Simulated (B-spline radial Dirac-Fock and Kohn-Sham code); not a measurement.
## Magnetic form factor of the 6d shell of Pu⁴⁺

System: plutonium as Pu⁴⁺ in the configuration [Rn] 5f3 6d1 (an excited configuration).

Input file task.json (cfg lists n, l and occupation; rrms is the nuclear radius in fm):

```json
{"items": [{
  "Z": 94,
  "q": 4,
  "cfg": [[1, 0, 2], [2, 0, 2], [2, 1, 6], [3, 0, 2], [3, 1, 6], [3, 2, 10], [4, 0, 2], [4, 1, 6], [4, 2, 10], [4, 3, 14], [5, 0, 2], [5, 1, 6], [5, 2, 10], [5, 3, 3], [6, 0, 2], [6, 1, 6], [6, 2, 1]],
  "A": 244,
  "rrms": 5.8948,
  "do": ["scatter"],
  "s": [0.0, 0.09, 0.11, 0.14, 0.17, 0.21, 0.26, 0.31, 0.38, 0.47, 0.57, 0.7, 0.86, 1.05, 1.28, 1.57, 1.92, 2.35, 2.87, 3.51, 4.29, 5.25, 6.42],
  "pz": [0, 0.1, 0.14, 0.21, 0.3, 0.44, 0.64, 0.93, 1.3, 2.0, 2.8, 4.1, 6.0, 8.6, 13.0, 18.0, 26.0, 38.0, 55.0, 80.0, 120.0],
  "hv_scatter": [1000, 2000, 5000, 8047.8, 30000, 50000, 100000, 1000000]
}]}
```

Command: `python xray_run.py task.json out`

These are calculated numbers from a B-spline atomic structure program; the model is Dirac-Fock orbitals of the configuration average with a finite nucleus. ⟨j_K⟩ is the integral of the 6d radial density with the spherical Bessel function j_K(4πsr), s = sin θ/λ.

| s (Å⁻¹) | ⟨j0⟩ | ⟨j2⟩ | ⟨j4⟩ |
| --- | --- | --- | --- |
| 0 | 1.0000 | 0.0000 | 0.0000 |
| 0.09 | 0.7103 | 0.1085 | 0.0052 |
| 0.11 | 0.5961 | 0.1463 | 0.0107 |
| 0.14 | 0.4226 | 0.1960 | 0.0238 |
| 0.17 | 0.2652 | 0.2290 | 0.0423 |
| 0.21 | 0.1031 | 0.2404 | 0.0718 |
| 0.26 | -0.0117 | 0.2088 | 0.1060 |
| 0.31 | -0.0480 | 0.1494 | 0.1260 |
| 0.38 | -0.0304 | 0.0661 | 0.1233 |
| 0.47 | 0.0120 | 0.0038 | 0.0854 |
| 0.57 | 0.0303 | -0.0106 | 0.0379 |
| 0.7 | 0.0198 | 0.0029 | 0.0034 |
| 0.86 | 0.0014 | 0.0151 | -0.0027 |
| 1.05 | -0.0040 | 0.0118 | 0.0053 |
| 1.28 | 0.0011 | 0.0025 | 0.0094 |
| 1.57 | 0.0049 | -0.0013 | 0.0052 |

Radial moments of the shell: ⟨r²⟩ = 5.609, ⟨r⁴⟩ = 46.51, ⟨r⁶⟩ = 538.2 in powers of bohr.
